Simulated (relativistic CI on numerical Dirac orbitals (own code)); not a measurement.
Calculated at this level of theory: Dirac-Coulomb-Breit CI, KLI orbitals optimised for each configuration, model QED (radiative potential, 1s self-energy scaled to tabulated hydrogen-like ionisation energies), unscaled Slater integrals (own radial code, finite nucleus).

Configurations in the expansion (outside the closed core [Ne]): 3s²3p⁶3d¹⁰, 3s²3p⁶3d⁹4s, 3s²3p⁶3d⁹4p, 3s²3p⁶3d⁹4d, 3s²3p⁵3d¹⁰4s, 3s²3p⁶3d⁹4f, 3s²3p⁶3d⁸4s², 3s²3p⁵3d¹⁰4p, 3s²3p⁶3d⁸4s4p, 3s²3p⁵3d¹⁰4d, 3s²3p⁶3d⁸4s4d, 3s²3p⁶3d⁹5s, 3s²3p⁶3d⁸4p², 3s²3p⁵3d⁹4s², 3s²3p⁵3d¹⁰4f, 3s3p⁶3d¹⁰4s, 3s²3p⁶3d⁹5p, 3s²3p⁶3d⁸4p4d, 3s²3p⁶3d⁹5d, 3s²3p⁵3d⁹4s4p, 3s²3p⁶3d⁹5f, 3s²3p⁶3d⁹5g, 3s²3p⁶3d⁸4d², 3s3p⁶3d¹⁰4p, 3s²3p⁵3d⁹4s4d, 3s²3p⁵3d⁹4p², 3s²3p⁴3d¹⁰4s², 3s²3p⁶3d⁹6s, 3s3p⁶3d⁹4s², 3s²3p⁵3d¹⁰5s, 3s3p⁶3d¹⁰4d, 3s²3p⁵3d⁹4p4d, 3s²3p⁶3d⁹6p, 3s²3p⁶3d⁹6d, 3s²3p⁴3d¹⁰4s4p, 3s²3p⁵3d¹⁰5p. Levels of other configurations are missing.

At this charge energies of transitions that change n are usually good to better than 1 %, and those within a shell (Δn = 0) to a few per cent.

Outline of the computed level scheme of Lr LXXVI. Lowest level of each configuration: 3s²3p⁶3d¹⁰ ¹S0 at 0.00 eV; 3s²3p⁶3d⁹4s ³D3 at 3410.49 eV; 3s²3p⁶3d⁹4p ³P°2 at 3588.81 eV; 3s²3p⁵3d¹⁰4s ³P°2 at 4342.07 eV; 3s²3p⁶3d⁹4d ³P1 at 4433.38 eV; 3s²3p⁵3d¹⁰4p ³D2 at 4524.01 eV; 3s²3p⁶3d⁹4f ³P°0 at 4801.48 eV.

Some strong electric-dipole decays among the lowest 45 levels: 3s²3p⁵3d¹⁰4s ¹P°1 → 3s²3p⁶3d¹⁰ ¹S0 (1.2e+14 s⁻¹); 3s²3p⁶3d⁹4p ¹P°1 → 3s²3p⁶3d¹⁰ ¹S0 (8.2e+13 s⁻¹); 3s²3p⁶3d⁹4p ³D°1 → 3s²3p⁶3d¹⁰ ¹S0 (5.2e+13 s⁻¹); 3s²3p⁵3d¹⁰4p ³P1 → 3s²3p⁶3d⁹4p ³P°2 (1.3e+13 s⁻¹); 3s²3p⁶3d⁹4d ³G3 → 3s²3p⁶3d⁹4p ³F°2 (1.2e+13 s⁻¹); 3s²3p⁶3d⁹4d ³G4 → 3s²3p⁶3d⁹4p ³F°3 (1.2e+13 s⁻¹); 3s²3p⁶3d⁹4p ³P°1 → 3s²3p⁶3d¹⁰ ¹S0 (1.0e+13 s⁻¹); 3s²3p⁶3d⁹4p ³F°3 → 3s²3p⁶3d⁹4s ³D2 (1.0e+13 s⁻¹).

LS names give the leading component of a level, which can be under half, so a name can repeat, a term be missing and a line seem to break the LS rules.

Cost: the run behind this took 4.4 s of wall time on one thread (processor not recorded).
